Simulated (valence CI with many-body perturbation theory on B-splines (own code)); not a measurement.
## Hyperfine factors and g values of Ds⁵⁹⁺

Calculated by configuration interaction combined with many-body perturbation theory (CI+MBPT): five valence electrons over a frozen Dirac-Fock core [Kr] 4d10, radial functions for each j: 7 s, 7 p, 7 d, 7 f, 4 g, 2 h, with the one-electron correlation potential Σ1, the two-electron term Σ2, the three-electron term Σ3, Breit, model QED; selected CI, second order for the rest (own B-spline code, finite nucleus).

No measured spectrum was set against this ion. As an estimate, large intervals hold to a few tenths of a per cent, small ones and those within an open d or f shell to about a per cent. Among the levels kept, up to 460 cm⁻¹ of a level comes from second order outside the variational space, and about a tenth of that is noise between levels of different J, which matters for small intervals. Only levels of the ground parity were solved; by the run's estimate the other parity begins above the list, which can be wrong where configurations are misplaced. The start configuration was taken from a lighter ion of the sequence.

A/g_I is the dipole constant over the nuclear g factor μ/I (μ in nuclear magnetons, uniformly magnetised nucleus), B/Q the quadrupole constant per barn. Both hold the static response of the core; the bare values leave it out. Large factors of s and p1/2 electrons are usually good to 5 to 10 %; those of open d and f shells near neutrality can be off by tens of per cent, and small factors of p3/2, d and f electrons come from cancelling terms and can be off by a factor of two or in sign, in half-filled shells by more. B is blank for J = 1/2, where it vanishes, and for nearly pure S terms. Energies count from the lowest level.

Levels are named by their leading jj configuration (3d3/2^4 stands for four electrons in 3d with j = 3/2), which in mixed levels can hold well under half, so a name can repeat and another be missing. Letters in brackets count levels of one name in rising energy.

```tsv
Level	E (cm⁻¹)	g	A/g_I (MHz)	A/g_I bare	B/Q (MHz/b)	B/Q bare
(4f5/2^5) J=5/2	0	0.781	27500	26800	-29400	-26500
(4f5/2^4 4f7/2) J=7/2 [a]	273500	0.987	18600	19000	-24300	-22100
(4f5/2^4 4f7/2) J=5/2 [a]	287300	0.909	22500	22600	-17600	-15600
(4f5/2^4 4f7/2) J=3/2 [a]	295920	0.828	27100	26900	-8990	-7790
(4f5/2^4 4f7/2) J=1/2	316790	0.011	61800	57000		
(4f5/2^4 4f7/2) J=15/2	320710	0.984	19800	20400	7350	5750
(4f5/2^4 4f7/2) J=9/2 [a]	333850	0.998	18800	19500	-8750	-8120
(4f5/2^4 4f7/2) J=11/2 [a]	346780	0.990	19500	20100	285	-67.6
(4f5/2^4 4f7/2) J=13/2	353320	0.981	19900	20500	-776	-1190
(4f5/2^4 4f7/2) J=7/2 [b]	374740	1.035	17400	18300	2390	2060
(4f5/2^4 4f7/2) J=9/2 [b]	400530	1.040	17600	18600	20100	17900
(4f5/2^4 4f7/2) J=5/2 [b]	418280	1.195	11100	13000	6060	5200
(4f5/2^4 4f7/2) J=11/2 [b]	432820	1.063	17100	18300	39800	35200
(4f5/2^4 4f7/2) J=3/2 [b]	440380	1.439	-201	2920	17300	15300
(4f5/2^4 4f7/2) J=7/2 [c]	549410	1.205	11000	13100	44600	39500
(4f5/2^3 4f7/2^2) J=9/2 [a]	578970	1.050	15500	16200	-19600	-17800
(4f5/2^3 4f7/2^2) J=5/2 [a]	592500	0.920	22400	22600	-19200	-17100
(4f5/2^3 4f7/2^2) J=15/2 [a]	600580	1.045	17200	18200	-3490	-3730
(4f5/2^3 4f7/2^2) J=7/2 [a]	601970	1.078	14200	14900	-912	-807
(4f5/2^3 4f7/2^2) J=3/2 [a]	606410	0.781	27800	27000	560	350
(4f5/2^3 4f7/2^2) J=11/2 [a]	607870	1.046	16500	17300	-12800	-11600
(4f5/2^3 4f7/2^2) J=1/2	609050	0.164	59500	56500		
(4f5/2^3 4f7/2^2) J=13/2 [a]	615500	1.042	17100	18000	-8750	-8140
(4f5/2^3 4f7/2^2) J=17/2 [a]	617690	1.015	18100	18800	17800	15500
(4f5/2^3 4f7/2^2) J=5/2 [b]	630660	1.172	10200	11500	1130	1130
(4f5/2^3 4f7/2^2) J=7/2 [b]	641160	0.971	20700	21300	-1900	-1730
(4f5/2^3 4f7/2^2) J=9/2 [b]	644280	1.076	15300	16300	15900	14000
(4f5/2^3 4f7/2^2) J=15/2 [b]	651210	1.002	18600	19200	3660	3210
(4f5/2^3 4f7/2^2) J=21/2	651880	1.022	18200	19000	37400	32800
(4f5/2^3 4f7/2^2) J=19/2	652940	1.021	18100	18900	28300	24700
(4f5/2^3 4f7/2^2) J=3/2 [b]	654440	1.604	-10400	-7090	11500	10100
(4f5/2^3 4f7/2^2) J=9/2 [c]	657330	1.034	17400	18300	-83.9	-144
(4f5/2^3 4f7/2^2) J=17/2 [b]	660010	0.993	19400	20000	-276	-226
(4f5/2^3 4f7/2^2) J=11/2 [b]	661900	0.997	19300	20000	-732	-752
(4f5/2^3 4f7/2^2) J=13/2 [b]	662260	0.998	19500	20300	1250	1030
(4f5/2^3 4f7/2^2) J=13/2 [c]	670200	1.008	18300	18900	175	183
(4f5/2^3 4f7/2^2) J=9/2 [d]	680190	1.036	17800	18700	2500	2090
(4f5/2^3 4f7/2^2) J=11/2 [c]	680900	1.127	13300	14600	31300	27600
(4f5/2^3 4f7/2^2) J=5/2 [c]	687700	0.850	25700	25600	14100	12400
(4f5/2^3 4f7/2^2) J=15/2 [c]	696810	1.058	16500	17500	10500	8780
```

Timing: the calculation behind this took 7.6 min on one thread of Arm Neoverse V1. The host was shared, so the time is rough.
